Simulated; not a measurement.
Coherent X-ray form factor from a spherical all-electron density. All-electron calculation, scalar-relativistic Kohn-Sham, BLYP, spin-polarised, spherical densities, point nucleus. Program: a radial shooting solver on a logarithmic mesh with Libxc functionals.

sin(theta)/lambda (1/angstrom)  f0 (electrons)
0.05                                    81.890
0.1                                     78.961
0.15                                    75.064
0.2                                     70.923
0.25                                    66.901
0.3                                     63.111
0.4                                     56.258
0.5                                     50.336
0.6                                     45.302
0.8                                     37.379
1                                       31.291
1.25                                    25.269
1.5                                     20.787
2                                       15.635

The species is in the configuration that NIST lists as its ground one. Which atom or ion scatters so?

Answer. The polonium ion Po+, [Hg] 6p3. Extrapolating in s^2 from the first two rows gives f0(0) = 82.9, near the electron count 83; among species with that count, the fall with angle is slower the higher Z, and the table is that of Z = 84; from so few rows the species is fixed only to a neighbour or two.

The run behind this took 0.31 s of wall time on one thread (processor not recorded).
